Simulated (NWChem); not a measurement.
System meant: C4H5FO; SMILES C[C@H]1C=C(F)O1

Here is an NWChem input.

```
start job
memory heap 200 mb stack 900 mb global 1100 mb
geometry units angstroms noautoz
  C     -0.116596     2.094687     0.509066
  C      0.074892     0.952826    -0.448003
  C      1.131192    -0.094227    -0.168804
  C      0.085935    -0.914788    -0.023089
  F     -0.141373    -2.167038     0.239045
  O     -0.954206    -0.094302    -0.245417
  H     -1.065840     2.615321     0.312442
  H      0.703267     2.819667     0.392245
  H     -0.114196     1.729721     1.546242
  H      0.010982     1.270378    -1.501630
  H      2.212913    -0.136664    -0.119216
end
basis spherical
  * library def2-svp
end
dft
  odft
  mult 2
  xc xpbe96 cpbe96
  iterations 150
  mulliken
end
task dft energy
```

End of the output:

```
 Summary of "ao basis" -> "" (spherical)
 ------------------------------------------------------------------------------
       Tag                 Description            Shells   Functions and Types
 ---------------- ------------------------------  ------  ---------------------
 *                          def2-svp                  on all atoms

  pbe96 is a nonlocal functional; adding pw91lda local functional.

                                 NWChem DFT Module
                                 -----------------

 Summary of "ao basis" -> "ao basis" (spherical)
 ------------------------------------------------------------------------------
       Tag                 Description            Shells   Functions and Types
 ---------------- ------------------------------  ------  ---------------------
 C                          def2-svp                 6       14   3s2p1d
 F                          def2-svp                 6       14   3s2p1d
 O                          def2-svp                 6       14   3s2p1d
 H                          def2-svp                 3        5   2s1p

 Summary of "ao basis" -> "ao basis" (spherical)
 ------------------------------------------------------------------------------
       Tag                 Description            Shells   Functions and Types
 ---------------- ------------------------------  ------  ---------------------
 C                          def2-svp                 6       14   3s2p1d
 F                          def2-svp                 6       14   3s2p1d
 O                          def2-svp                 6       14   3s2p1d
 H                          def2-svp                 3        5   2s1p

  number of electrons :                   46
  multiplicity        :                    2
 ------------------------------------------------------------------------
  no. of electrons and multiplicity not compatible                  46
 ------------------------------------------------------------------------
 ------------------------------------------------------------------------
  current input line :
    26: task dft energy
 ------------------------------------------------------------------------
 ------------------------------------------------------------------------
 There is an error in the input file
 ------------------------------------------------------------------------
 For more information see the NWChem manual at https://nwchemgit.github.io

0: no. of electrons and multiplicity not compatible:Received an Error in Communication
```

Question: Find the fault in this run and fix the input.

Answer: The input was rejected before any calculation. Cause: the multiplicity doesn't fit the number of electrons (an even count wants an odd multiplicity, and the reverse). This input runs:
```
start job
memory heap 200 mb stack 900 mb global 1100 mb
geometry units angstroms noautoz
  C     -0.116596     2.094687     0.509066
  C      0.074892     0.952826    -0.448003
  C      1.131192    -0.094227    -0.168804
  C      0.085935    -0.914788    -0.023089
  F     -0.141373    -2.167038     0.239045
  O     -0.954206    -0.094302    -0.245417
  H     -1.065840     2.615321     0.312442
  H      0.703267     2.819667     0.392245
  H     -0.114196     1.729721     1.546242
  H      0.010982     1.270378    -1.501630
  H      2.212913    -0.136664    -0.119216
end
basis spherical
  * library def2-svp
end
dft
  xc xpbe96 cpbe96
  iterations 150
  mulliken
end
task dft energy
```
It converges to -329.81653 Ha (PBE/def2-SVP).
